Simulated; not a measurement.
All-electron atom: W III in [Xe] 4f14 5d2 5f2 (not the ground configuration).

Method: Dirac Kohn-Sham, LDA (Slater exchange, Perdew-Wang correlation), spin-unpolarised, spherical densities, point nucleus; open shells fill j = l - 1/2 first; computed with a radial shooting solver on a logarithmic mesh with Libxc functionals.

Energy parts (eV):
total: -439576.15
kinetic: 495252.37
electron-nucleus: -1096282.87
Hartree: 170013.09
exchange-correlation: -8558.74

Orbitals (lengths in bohr, moments of r in powers of bohr; <r^-3> diverges for s and p1/2; r(max) is where P^2 peaks):
\begin{tabular}{lrrrrrrr}
orbital & occ. & eigenvalue (eV) & <r^2> & <r^4> & <r^-3> & r(max) & small-component weight \\ \hline
1s1/2 & 2 & -69371.46 & 0.0004634 & 5.828e-07 & - & 0.01146 & 7.78e-02 \\
2s1/2 & 2 & -11991.17 & 0.007068 & 0.00008721 & - & 0.06591 & 1.76e-02 \\
2p1/2 & 2 & -11471.10 & 0.005045 & 0.00005251 & - & 0.04897 & 1.77e-02 \\
2p3/2 & 4 & -10119.69 & 0.006246 & 0.00007648 & 16310 & 0.05581 & 1.60e-02 \\
3s1/2 & 2 & -2783.745 & 0.04620 & 0.003227 & - & 0.1857 & 5.80e-03 \\
3p1/2 & 2 & -2551.789 & 0.04237 & 0.002847 & - & 0.1738 & 5.75e-03 \\
3p3/2 & 4 & -2259.630 & 0.04897 & 0.003761 & 3688 & 0.1879 & 5.25e-03 \\
3d3/2 & 4 & -1868.007 & 0.03794 & 0.002552 & 638.2 & 0.1470 & 5.14e-03 \\
3d5/2 & 6 & -1804.421 & 0.03975 & 0.002778 & 542.8 & 0.1509 & 5.00e-03 \\
4s1/2 & 2 & -597.1138 & 0.2286 & 0.07598 & - & 0.4212 & 1.92e-03 \\
4p1/2 & 2 & -500.9663 & 0.2357 & 0.08299 & - & 0.4208 & 1.83e-03 \\
4p3/2 & 4 & -433.0296 & 0.2714 & 0.1100 & 857.4 & 0.4506 & 1.63e-03 \\
4d3/2 & 4 & -274.8838 & 0.2958 & 0.1414 & 130.0 & 0.4471 & 1.44e-03 \\
4d5/2 & 6 & -262.3663 & 0.3093 & 0.1546 & 108.2 & 0.4565 & 1.39e-03 \\
5s1/2 & 2 & -108.2741 & 1.260 & 2.321 & - & 0.9608 & 4.36e-04 \\
5p1/2 & 2 & -79.3599 & 1.518 & 3.471 & - & 1.028 & 3.63e-04 \\
5p3/2 & 4 & -69.0729 & 1.777 & 4.760 & 128.2 & 1.110 & 3.14e-04 \\
4f5/2 & 6 & -64.2056 & 0.4505 & 0.4690 & 19.71 & 0.4253 & 9.85e-04 \\
4f7/2 & 8 & -61.9569 & 0.4651 & 0.5026 & 18.78 & 0.4304 & 9.64e-04 \\
5d3/2 & 2 & -30.9059 & 3.243 & 17.48 & 11.15 & 1.390 & 1.74e-04 \\
5d5/2 & 0 & -29.8564 & 3.410 & 19.30 & 9.160 & 1.426 & 1.65e-04 \\
5f5/2 & 2 & -7.5426 & 22.83 & 836.8 & 0.1817 & 3.864 & 2.18e-05 \\
5f7/2 & 0 & -7.5238 & 22.99 & 847.3 & 0.1801 & 3.882 & 2.18e-05 \\
\end{tabular}

The highest occupied level is 5f5/2 at -7.543 eV. The configuration is held as typed, so some empty levels lie below it. The density falls to 0.001 e/bohr^3 at r = 5.31 bohr. Summed over all electrons, <r^2> = 77.10 bohr^2, which gives a Langevin (diamagnetic) susceptibility term of -61.1 x 10^-6 cm^3/mol.

Run time: the calculation behind this took 0.14 s of wall time on one thread (processor not recorded).
